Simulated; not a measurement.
Task: These are the eigenvalues of the occupied orbitals of an atom or ion with whole-number occupations (hartree). All-electron calculation, scalar-relativistic Kohn-Sham, r2SCAN, spin-polarised, spherical densities, finite nucleus; meta-GGA in the generalised Kohn-Sham scheme; Fermi nuclear charge, rms radius of each element as measured or else 0.836 A^(1/3) + 0.57 fm. Program: a radial shooting solver on a logarithmic mesh with Libxc functionals.

orbital  eigenvalue
1s up     -7992.983
1s down   -7992.982
2s up     -1667.685
2s down   -1667.684
2p up     -1208.901
2p down   -1208.900
3s up     -453.3928
3s down   -453.3924
3p up     -331.5826
3p down   -331.5823
3d up     -264.4347
3d down   -264.4342
4s up     -133.5739
4s down   -133.5731
4p up     -94.19994
4p down   -94.19932
4d up     -68.61249
4d down   -68.61175
4f up     -45.80488
4f down   -45.80412
5s up     -36.92621
5s down   -36.92417
5p up     -23.76243
5p down   -23.76087
5d up     -14.24838
5d down   -14.24674
6s up      -8.07904
6s down    -8.07476
5f up      -5.63819
5f down    -5.63591
6p up      -4.27417
6p down    -4.27099
6d up      -1.55572
6d down    -1.54962
7p up      -0.47963
7p down    -0.43297
7d up      -0.04695

Which element is it, and in what charge state? The configuration may be excited. Open shells, if any, are filled with parallel spins first.

Result: Z = 117, tennessine, charge 0: Ts in [Rn] 5f14 6d10 7p5 7d2. The list shows which subshells hold electrons but not how many an open one holds; the 1s level, -7993 hartree, gives Z - s = 126.4 by -(Z - s)^2/2, which with screening and relativity narrows Z to a few neighbours, and the depths of the outer levels then fix element, charge and occupations together.

Cost: the run behind this took 0.32 s on one thread of Arm Neoverse V2. The host was shared with other jobs, which can slow a run.
